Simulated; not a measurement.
Values are calculated unless marked as measured or tabulated.
Q: Isoelectronic series with 18 electrons, each ion in its NIST ground configuration. Code: a radial shooting solver on a logarithmic mesh with Libxc functionals. Model: scalar-relativistic Kohn-Sham, r2SCAN, spin-polarised, spherical densities, finite nucleus; meta-GGA in the generalised Kohn-Sham scheme; Fermi nuclear charge, rms radius of each element as measured or else 0.836 A^(1/3) + 0.57 fm. Total energies (hartree) and orbital eigenvalues (eV):

| ion | configuration | E (hartree) | 3p | 3s |
|---|---|---|---|---|
| Ar | [Ar] | -529.40910 | -10.7112 | -25.3981 |
| Fe8+ | [Ar] | -1252.19243 | -221.7401 | -259.0076 |
| Se16+ | [Ar] | -2301.18269 | -634.3537 | -698.0093 |
| Mo24+ | [Ar] | -3686.05801 | -1246.873 | -1344.143 |
| Sn32+ | [Ar] | -5420.63778 | -2062.467 | -2205.750 |
| Ce40+ | [Ar] | -7523.2840 | -3086.028 | -3295.089 |
| Dy48+ | [Ar] | -10017.8965 | -4323.858 | -4628.847 |
| W56+ | [Ar] | -12935.7129 | -5783.674 | -6229.491 |
| Pb64+ | [Ar] | -16317.5788 | -7474.708 | -8127.286 |
| Cf80+ | [Ar] | -24710.5489 | -11595.83 | -12996.29 |
| Sg88+ | [Ar] | -29900.2511 | -14053.45 | -16108.83 |

Estimate the row of Th72+ ([Ar]).

A: E (hartree) -20217.4196; 3p -9407.854; 3s -10363.40.

Time and hardware: 12 timed runs behind this took 0.14 to 0.16 s of wall time each (median 0.15 s), on one thread (processor not recorded).
